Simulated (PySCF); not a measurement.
## One molecule, a ladder of functionals, a line

Molecule: `C[NH][GeH2][NH2]`, CH$_{8}$GeN$_{2}$.

Geometry (Å), atoms numbered from 1 in this order:
```xyz
12

C    -1.5843    0.0533   -0.6318
N    -0.7958   -0.4134    0.4828
Ge    0.9913   -0.7359    0.3200
N     1.8433    0.6840   -0.4796
H    -2.6603   -0.1044   -0.4456
H    -1.3341   -0.5262   -1.5357
H    -1.4384    1.1207   -0.8909
H    -1.0867   -0.0318    1.3761
H     1.4630   -1.0628    1.7559
H     1.2229   -1.9123   -0.6466
H     2.7075    0.4528   -0.9624
H     2.0016    1.5009    0.1036
```

GIAO shieldings (ppm, equivalent atoms averaged) in PySCF 2.14 on the PBE0-D3(BJ)/def2-SVP geometry, basis pcSseg-2, gas phase, non-relativistic:

```tsv
functional	exact exchange (%)	σ(C1)	σ(N2)	σ(N4)	σ(Ge3)
BLYP	0	139.3	216.1	235.1	1286.9
BP86	0	143.9	223.3	239.3	1298.3
PBE	0	144.3	223.4	240.2	1307.5
B3LYP	20	144.7	227.5	242.1	1337.2
PBE0	25	150.3	236.3	248.1	1370.3
BHandHLYP	50	151.3	240.4	250.3	1413.3
HF	100	160.6	257.1	261.0	1536.7
```

Problem. Fit each shielding as a line in the percentage of exact exchange.

Solution. σ(C1) = 142.7 + 0.18 x (rms 2.0 ppm); σ(N2) = 221.9 + 0.36 x (rms 3.2 ppm); σ(N4) = 238.8 + 0.23 x (rms 2.1 ppm); σ(Ge3) = 1297.9 + 2.38 x (rms 8.1 ppm). The functionals also differ in their semilocal parts, which the line can't hold; Hartree–Fock has no correlation at all.

Problem. What does the line predict for mPW1PW91 (25 %), and what does the run give?

Solution. σ(C1): 147.2 predicted, 149.6 computed; σ(N2): 230.9 predicted, 235.6 computed; σ(N4): 244.6 predicted, 247.2 computed; σ(Ge3): 1357.4 predicted, 1365.0 computed ppm.

Time and hardware: 8 timed runs behind this (inputs of 12 atoms) took 23 to 51 s of wall time each (median 35 s), on one thread of Arm Neoverse V1. Among them: HF/pcSseg-2 NMR shielding, 23 s; PBE0/pcSseg-2 NMR shielding, 34 s; B3LYP/pcSseg-2 NMR shielding, 35 s; BHandHLYP/pcSseg-2 NMR shielding, 35 s; BP86/pcSseg-2 NMR shielding, 48 s; BLYP/pcSseg-2 NMR shielding, 51 s. The times give a sense of scale, and aren't a controlled comparison. The hosts were shared with other jobs, which can slow a run.
